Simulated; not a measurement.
Total energies of Ru3(CO)12 D3h (Ru₃C₁₂O₁₂) from the program at PBE0-D4/def2-TZVP, gas phase (1 Eh = 27.2114 eV = 2625.5 kJ/mol). The reference geometry is relaxed at PBE-D4/def2-SVP.

```json
{"state": "charge 0 singlet", "geometry": "reference", "energy (Eh)": "-1644.19143"}
{"state": "charge 1 doublet", "geometry": "reference", "energy (Eh)": "-1643.88108"}
{"state": "charge 1 doublet", "geometry": "relaxed at PBE-D4/def2-SVP", "energy (Eh)": "-1643.90339"}
{"state": "charge -1 doublet", "geometry": "reference", "energy (Eh)": "-1644.25351"}
{"state": "free Ru atom (quintet)", "geometry": "–", "energy (Eh)": "-94.79423"}
{"state": "free C atom (triplet)", "geometry": "–", "energy (Eh)": "-37.80537"}
{"state": "free O atom (triplet)", "geometry": "–", "energy (Eh)": "-75.01860"}
```

In the def2 sets Ru takes a core potential; there is no spin–orbit coupling. Single mean-field runs in def2-TZVP are fitted with def2-universal-jkfit.

(1) Work out the vertical ionisation energy to the doublet.

(2) Work out the vertical electron affinity, to the doublet.

(3) Give the fundamental gap IE − EA, the Mulliken electronegativity (IE + EA)/2 and the hardness (IE − EA)/2.

(4) How much does the charge 1 doublet relax, and what is the adiabatic ionisation energy?

(5) What is the binding energy per atom against free atoms?

(1) E(charge 1 doublet) − E(charge 0 singlet) = -1643.88108 − (-1644.19143) = 0.31035 Eh = 8.45 eV. For comparison, −ε of the highest occupied level is 7.22 eV at this level, 1.23 eV less.

(2) E(charge 0 singlet) − E(charge -1 doublet) = -1644.19143 − (-1644.25351) = 0.06208 Eh = 1.69 eV. The basis lacks diffuse functions, which makes affinities too small.

(3) From the values in Eh: IE − EA = 0.31035 − 0.06208 = 0.24827 Eh = 6.76 eV; (IE + EA)/2 = 5.07 eV; (IE − EA)/2 = 3.38 eV. The HOMO–LUMO gap of the same run is 4.40 eV, 2.36 eV smaller than the fundamental gap.

(4) Relaxation: -1643.88108 − (-1643.90339) = 0.02231 Eh = 0.61 eV. Adiabatic ionisation energy: 0.28804 Eh = 7.84 eV, without zero-point energy. 

(5) Atoms: 3 × (-94.79423) + 12 × (-37.80537) + 12 × (-75.01860) = -1638.27033 Eh. Binding: -1638.27033 − (-1644.19143) = 5.92110 Eh = 161.12 eV, or 5.97 eV for each of 27 atoms (no zero-point energy, no counterpoise term).

Cost: 4 timed runs behind this (PBE0-D4/def2-TZVP single point; inputs of 27 atoms) needed 15 to 68 s of wall time each, on one NVIDIA H100 GPU, with 2 threads of AMD EPYC 7R13. Launch command: `dft run in.yaml --threads 2 --pin off --events-out ev --progress --plain --max-ram 32768MiB --backend cuda --devices 0, --max-vram 18GiB`. The hosts and some GPUs were shared with other jobs. The program was a development build.
